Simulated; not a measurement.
`C=C[SiH2]S` + `OCc1ccccc1` → `C=COCc1ccccc1` + `[SiH3]S`  (substitution at a C–Si bond)

Computed with an electronic-structure code on PBE0-D4/def2-TZVP structures; ΔE is electronic, products minus reactants. CCSD(T)/CBS adds triple-zeta CCSD(T) − MP2 to the extrapolated MP2 energy (def2 sets, frozen cores). DFT in def2-TZVPP. B3LYP here is the variant with VWN-RPA as its local correlation; programs differ in this. One conformer a species, not always the lowest.

`C=C[SiH2]S`:

```xyz
10

C     0.796    0.423    1.505
C     0.015    0.765    0.483
Si    0.037   -0.161   -1.123
S    -1.878   -0.994   -1.595
H     1.490   -0.410    1.438
H     0.781    0.958    2.451
H    -0.668    1.604    0.602
H     1.084   -1.212   -1.025
H     0.312    0.728   -2.280
H    -1.969   -1.700   -0.455
```

`OCc1ccccc1`:

Cartesian coordinates in Å:
```
O 0.901 -2.730 0.017
C 0.926 -1.625 -0.859
C 0.247 -0.400 -0.308
C -0.902 -0.518 0.467
C -1.539 0.611 0.956
C -1.039 1.874 0.670
C 0.106 2.000 -0.101
C 0.746 0.867 -0.582
H 1.292 -2.456 0.852
H 1.953 -1.370 -1.152
H 0.411 -1.962 -1.763
H -1.289 -1.506 0.689
H -2.433 0.507 1.560
H -1.538 2.757 1.053
H 0.508 2.982 -0.322
H 1.650 0.969 -1.176
```

`C=COCc1ccccc1`:

```xyz
20

C     0.273    1.122   -3.868
C    -0.507    0.846   -2.832
O    -0.020    0.476   -1.629
C    -1.005    0.217   -0.637
C    -0.320   -0.175    0.632
C    -0.024   -1.509    0.890
C     0.635   -1.872    2.053
C     1.004   -0.901    2.973
C     0.712    0.432    2.724
C     0.053    0.791    1.558
H    -0.172    1.414   -4.808
H     1.352    1.063   -3.794
H    -1.592    0.904   -2.901
H    -1.612    1.117   -0.481
H    -1.666   -0.588   -0.979
H    -0.312   -2.267    0.169
H     0.859   -2.915    2.245
H     1.517   -1.184    3.885
H     0.998    1.194    3.440
H    -0.173    1.834    1.362
```

`[SiH3]S`:

```xyz
6

Si    0.064    0.128   -0.508
S     0.472   -0.882    1.331
H    -1.302   -0.173   -1.006
H     1.075   -0.392   -1.459
H     0.209    1.599   -0.368
H    -0.518   -0.279    2.011
```

| level | ΔE (kJ/mol) | difference from CCSD(T)/CBS |
| --- | --- | --- |
| PBE-D4 | 52.5 | -10.7 |
| r2SCAN-D4 | 53.7 | -9.5 |
| PBE0-D4 | 57.1 | -6.1 |
| B3LYP-D4 | 53.2 | -10.0 |
| ωB97X-V | 54.3 | -8.9 |
| ωB97M-V | 58.8 | -4.4 |
| B2PLYP | 55.3 | -7.9 |
| PBE | 51.1 | -12.1 |
| r2SCAN | 53.9 | -9.3 |
| PBE0 | 55.9 | -7.3 |
| B3LYP | 50.5 | -12.7 |
| HF/def2-TZVPP | 53.9 | -9.3 |
| MP2/def2-TZVPP | 64.1 | 0.9 |
| SCS-MP2/def2-TZVPP | 60.0 | -3.2 |
| CCSD/def2-TZVPP | 60.1 | -3.1 |
| CCSD(T)/def2-TZVPP | 59.7 | -3.5 |
| HF/def2-QZVPP | 53.4 | -9.8 |
| MP2/def2-QZVPP | 65.9 | 2.7 |
| SCS-MP2/def2-QZVPP | 62.1 | -1.1 |
| HF/CBS(def2) | 53.3 | -9.9 |
| MP2/CBS(def2) | 67.6 | 4.4 |
| CCSD/CBS(def2) | 63.7 | 0.5 |
| CCSD(T)/CBS | 63.2 | 0 |

Largest T1 diagnostic among the species: 0.011.

In def2-TZVPP, CCSD(T) changes the Hartree–Fock value by +5.8 kJ/mol (the triples alone add −0.5 kJ/mol) and MP2 changes it by +10.2 kJ/mol. From PBE to PBE0 (25 % exact exchange), in def2-TZVPP and without D4, ΔE moves by +4.8 kJ/mol.

CCSD(T)/CBS has its own doubt, a few kJ/mol and more with outer-core shells, so smaller differences from it don't rank the levels.

Wall times of runs on species here (6 to 20 atoms): PBE0-D4/def2-TZVPP single point (4 runs), 2.4 to 7.5 s each on 2 to 6 threads, plus one NVIDIA H100 GPU for 2 of the runs; r2SCAN-D4/def2-TZVPP single point (4 runs), 2.9 to 7.5 s each on 2 to 6 threads, plus one NVIDIA H100 GPU for 2 of the runs; B3LYP-D4/def2-TZVPP single point (4 runs), 2.4 to 9 s each on 2 to 6 threads, plus one NVIDIA H100 GPU for 2 of the runs; B97M-V/def2-TZVPP single point (3 runs), 4.8 to 15 s each on 2 threads, plus one NVIDIA H100 GPU for one of the runs; CCSD(T)/def2-TZVPP single point (4 runs), 8 s to 2 min each on 2 to 6 threads, plus one NVIDIA H100 GPU for 2 of the runs; PBE0-D4/def2-TZVP vibrational analysis (3 runs), 28 s to 9 min each on 2 threads, plus one NVIDIA H100 GPU for one of the runs. They ran on AMD EPYC 7R13 or Arm Neoverse V1 (where recorded). Some hosts and some GPUs were shared, and the program was a development build.
